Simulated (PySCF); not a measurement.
CsI (SMILES [I][Cs]), singlet, geometry from GFN2-xTB (such geometries of metal compounds can be far from the true shape) (core potentials on Cs, I). Base run: PySCF with DF-SVWN5/def2-TZVPD.

PySCF was given this input:
```python
from pyscf import gto, scf, dft
import numpy

mol = gto.M(
    atom='''
Cs   -0.000000   -0.000000   -1.639513
I     0.000000    0.000000    1.701381
''',
    basis='def2-tzvpd',
    ecp={'Cs': 'def2-tzvpd', 'I': 'def2-tzvpd'},
    charge=0,
    spin=0,
    verbose=4,
)
print('smallest overlap eigenvalue', numpy.linalg.eigvalsh(mol.intor('int1e_ovlp'))[0])

mf = dft.RKS(mol)
mf.xc = 'lda,vwn'
mf = mf.density_fit(auxbasis='def2-universal-jkfit')
mf.kernel()
mf.analyze()
```

The base run was repeated with changes; each row names its change, and settings that it needs were set with it.

```tsv
change	ΔE vs base (mEh)	basis functions	orbitals kept	dipole (D)	SCF cycles	outcome
base	0.000	91	91	11.03	11	converged
remove_linear_dep_ threshold = 1e-3	0.000	91	91	11.03	11	converged
remove_linear_dep_ threshold = 1e-5	0.000	91	91	11.03	11	converged
remove_linear_dep_ threshold = 1e-2	-	91	-	-	50	not converged
remove_linear_dep_ threshold = 1e-6	0.000	91	91	11.03	11	converged
remove_linear_dep_ threshold = 1e-4	0.000	91	91	11.03	11	converged
cart = on	-1.377	104	104	11.02	11	converged
remove_linear_dep_ threshold = 1e-8	0.000	91	91	11.03	11	converged
```
